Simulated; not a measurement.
Results of a calculation; reference values are marked as such.
Question: Coulomb parameter of the 4f shell of the dysprosium ion Dy+ in the model configuration [Xe] 4f8 5d2 6s1, as a second difference U = [E(n + 0.5) + E(n - 0.5) - 2 E(n)] / (0.5)^2 with all orbitals relaxed. "Bare": the charge of the atom changes with n. "Screened": the 5d shell takes up the change at fixed total charge, which measures U(4f,4f) + U(5d,5d) - 2 U(4f,5d). Code: a radial shooting solver on a logarithmic mesh with Libxc functionals. Model: scalar-relativistic Kohn-Sham, BLYP, spin-unpolarised, spherical densities, finite nucleus; Fermi nuclear charge, rms radius 5.2218 fm. Estimate both.

Answer: U(bare) = 16.797 eV, U(screened by 5d) = 5.961 eV, against the Slater integral F0(4f,4f) = 32.676 eV with frozen orbitals.

Run times: 5 timed runs behind this took 0.16 to 0.17 s of wall time each (median 0.16 s), on one thread of Arm Neoverse V2. The hosts were shared, so the times are rough.
